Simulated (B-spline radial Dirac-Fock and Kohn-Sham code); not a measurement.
**Form factor and incoherent scattering function of Rh¹¹⁺**

System: the Rh¹¹⁺ ion, 1s2 2s2 2p6 3s2 3p6 3d10 4s2 4p4.

The run's input, task.json:

```json
{"items": [{
  "Z": 45,
  "q": 11,
  "cfg": [[1, 0, 2], [2, 0, 2], [2, 1, 6], [3, 0, 2], [3, 1, 6], [3, 2, 10], [4, 0, 2], [4, 1, 4]],
  "A": 103,
  "rrms": 4.4945,
  "do": ["scatter"],
  "s": [0.0, 0.04, 0.05, 0.06, 0.07, 0.09, 0.11, 0.14, 0.17, 0.21, 0.26, 0.33, 0.41, 0.51, 0.63, 0.78, 0.97, 1.2, 1.49, 1.85, 2.3, 2.86, 3.55],
  "pz": [0, 0.1, 0.2, 0.3, 0.4, 0.5, 0.6, 0.8, 1.0, 1.2, 1.4, 1.6, 1.8, 2.0, 2.5, 3.0, 4.0, 5.0, 7.0, 10.0, 15.0, 20.0, 30.0, 40.0, 60.0, 100.0],
  "hv_scatter": [1000, 5000, 10000, 20000, 30000, 100000, 200000, 1000000]
}]}
```

Launch: `python xray_run.py task.json out`

Model: relativistic Hartree-Fock (Dirac-Fock) wave functions, averaged over the configuration. Program: a B-spline atomic structure program. f₀ is the Fourier transform of the spherical electron density, S the Waller-Hartree incoherent function, and s = sin θ/λ.

```
s (Å⁻¹)      f₀       S
      0  34.000   0.000
   0.04  33.893   0.114
   0.05  33.834   0.177
   0.06  33.761   0.253
   0.07  33.676   0.343
   0.09  33.469   0.560
   0.11  33.213   0.823
   0.14  32.746   1.295
   0.17  32.189   1.843
   0.21  31.325   2.661
   0.26  30.095   3.766
   0.33  28.205   5.354
   0.41  25.980   7.099
   0.51  23.339   9.086
   0.63  20.569  11.185
   0.78  17.709  13.449
   0.97  14.731  15.906
    1.2  11.744  18.464
   1.49   8.913  21.162
   1.85   6.806  23.781
    2.3   5.520  26.139
   2.86   4.579  28.152
   3.55   3.557  29.822
```

f₀ starts at the number of electrons, 34, and has fallen to half at s ≈ 0.83 Å⁻¹. The sum of ⟨r²⟩ over the electrons is 9.065 bohr².

Values without a named source are computed, but for edge energies of neutral atoms, which are taken from tables.
